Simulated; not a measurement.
`O=C1OC1F` and `O=C1OC1[SiH3]` differ in one atom or group.

PBE0-D4/def2-TZVP geometries, multiplicity 1.

| property | `O=C1OC1F` |
| --- | --- |
| LUMO energy (ωB97M-V/def2-TZVPP) / eV | 1.52 |
| HOMO–LUMO gap (ωB97M-V/def2-TZVPP) / eV | 12.48 |
| HOMO energy (B3LYP/def2-TZVPP) / eV | -8.38 |
| LUMO energy (PBE0/def2-TZVPP) / eV | -0.84 |
| size of the dipole moment (B3LYP/def2-TZVPP) / D | 2.58 |
| LUMO energy (PBE/def2-TZVPP) / eV | -1.96 |

Q: Give the same properties after the change, and the shifts. (Best estimate.)

A: The calculation gave: 
```csv
property,`O=C1OC1[SiH3]`,shift
LUMO energy (ωB97M-V/def2-TZVPP) / eV,1.61,0.09
HOMO–LUMO gap (ωB97M-V/def2-TZVPP) / eV,12.15,-0.33
HOMO energy (B3LYP/def2-TZVPP) / eV,-7.98,0.40
LUMO energy (PBE0/def2-TZVPP) / eV,-0.40,0.44
size of the dipole moment (B3LYP/def2-TZVPP) / D,3.34,0.76
LUMO energy (PBE/def2-TZVPP) / eV,-1.45,0.51
```

With PBE0 the HOMO rises by 0.39 eV and the LUMO rises by 0.44 eV, so the gap widens by about 0.05 eV. PBE moves the HOMO by 0.29 eV and ωB97M-V by 0.42 eV. The zero-point energy changes by 58.0 kJ/mol with +9 modes. Dipoles are sizes alone; their direction can turn.

B3LYP here is the variant with VWN-RPA as its local correlation; programs differ in this.

Positive LUMOs are unbound, so they and the gaps depend on the basis.

Wall times of runs on species here (6 to 9 atoms): PBE0-D4/def2-TZVPP single point (2 runs), 2.1 to 4.1 s each; B97M-V/def2-TZVPP single point (2 runs), 7.5 to 12 s each; PBE0-D4/def2-TZVP relaxation (2 runs), 22 to 41 s each; PBE0-D4/def2-TZVP vibrational analysis (2 runs), 73 s to 3 min each. They ran on 2 threads of Arm Neoverse V1. The hosts were shared, and the program was a development build.
